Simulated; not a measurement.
A set of 12 reactions (isomerisation), with CCSD(T)/CBS values in kJ/mol:

```json
{"reaction": "`C/C(F)=C1\\O[SiH2]1` → `CC1(F)[SiH2]C1=O`", "ΔE": "107.1"}
{"reaction": "`CN/C=C/C=O` → `CCOCC#N`", "ΔE": "7.9"}
{"reaction": "`[AlH2][B]([SiH3])O[SiH3]` → `O[BH][Al]([SiH3])[SiH3]`", "ΔE": "43.3"}
{"reaction": "`C=COCCCl` → `C/C(O)=C(\\C)Cl`", "ΔE": "-71.0"}
{"reaction": "`OCC[SiH2]O` → `OCOC[SiH3]`", "ΔE": "216.6"}
{"reaction": "`C=C[NH][InH2]` → `CC#[N+][InH3-]`", "ΔE": "8.6"}
{"reaction": "`CBC1[SiH2][SiH2]1` → `CB[SiH]1C[SiH2]1`", "ΔE": "22.8"}
{"reaction": "`N[SiH]([SiH3])O[SiH3]` → `N[SiH2]O[SiH2][SiH3]`", "ΔE": "-5.6"}
{"reaction": "`C#CO[SiH3]` → `C#C[SiH2]O`", "ΔE": "-140.7"}
{"reaction": "`C=C=[Se]` → `C1=C[Se]1`", "ΔE": "95.2"}
{"reaction": "`C=C=N[SiH](F)F` → `C[Si](F)(F)C#N`", "ΔE": "-97.5"}
{"reaction": "`C#CC(=N)Cl` → `C=C1N=C1Cl`", "ΔE": "79.4"}
```

Isolated molecules relaxed with PBE0-D4/def2-TZVP; ΔE leaves out vibrations. CCSD(T)/CBS adds triple-zeta CCSD(T) − MP2 to the extrapolated MP2 energy (def2 sets, frozen cores). Double bonds are as drawn, so ΔE can hold a change between cis and trans. DFT in def2-TZVPP. B3LYP here is the variant with VWN-RPA as its local correlation; programs differ in this. Elements past krypton have def2 core potentials. For In, Se outer-core shells are correlated without core-valence functions, which leaves a few kJ/mol of doubt a bond. Scalar relativity is left out up to krypton. Each species was taken in one conformer, which may not be the lowest.

Give the mean, mean absolute and largest difference (level minus CCSD(T)/CBS, kJ/mol) for: PBE-D4, r2SCAN-D4, PBE0-D4, B3LYP-D4, ωB97M-V, PBE, PBE0, B3LYP, MP2/def2-TZVPP, SCS-MP2/def2-TZVPP, CCSD(T)/def2-TZVPP, MP2/def2-QZVPP, MP2/CBS(def2), CCSD/CBS(def2). (An estimate is asked.)

The calculation gave: 
| level | mean | mean absolute | largest |
| --- | --- | --- | --- |
| PBE-D4 | -0.2 | 21.0 | 45.7 |
| r2SCAN-D4 | 3.7 | 13.5 | 37.4 |
| PBE0-D4 | 0.5 | 15.7 | 35.0 |
| B3LYP-D4 | 5.8 | 9.9 | 29.8 |
| ωB97M-V | 0.8 | 6.0 | -13.9 |
| PBE | -0.3 | 20.9 | 46.7 |
| PBE0 | 0.5 | 15.5 | 35.9 |
| B3LYP | 5.8 | 11.7 | 31.2 |
| MP2/def2-TZVPP | -2.2 | 4.9 | -11.5 |
| SCS-MP2/def2-TZVPP | -2.1 | 6.3 | -21.7 |
| CCSD(T)/def2-TZVPP | -2.5 | 4.0 | -11.3 |
| MP2/def2-QZVPP | -0.6 | 4.8 | 11.1 |
| MP2/CBS(def2) | 0.2 | 4.9 | 13.4 |
| CCSD/CBS(def2) | 1.0 | 2.7 | 9.6 |

The largest T1 diagnostic in the set is 0.016, for `CC1(F)[SiH2]C1=O` (customary mark 0.02).

CCSD(T)/CBS is a level of theory with its own doubt, and the functionals carry their triple-zeta basis error, so these figures describe this set and don't rank the functionals.

Wall-clock times of runs on species here (5 to 14 atoms): PBE-D4/def2-TZVPP single point (24 runs), 1.6 to 8 s each on 2 to 4 threads, plus one NVIDIA H100 GPU for 5 of the runs; r2SCAN-D4/def2-TZVPP single point (24 runs), 2.8 to 10 s each on 2 to 4 threads, plus one NVIDIA H100 GPU for 5 of the runs; MP2/def2-QZVPP single point (24 runs), 4 to 45 s each on 2 to 4 threads, plus one NVIDIA H100 GPU for 5 of the runs; CCSD(T)/def2-TZVPP single point (24 runs), 4.2 s to 14 min each on 2 to 4 threads, plus one NVIDIA H100 GPU for 5 of the runs. They ran on various AMD EPYC, Arm Neoverse and Intel Xeon processors. The hosts and some GPUs were shared, so the times are rough. The program was a development build.
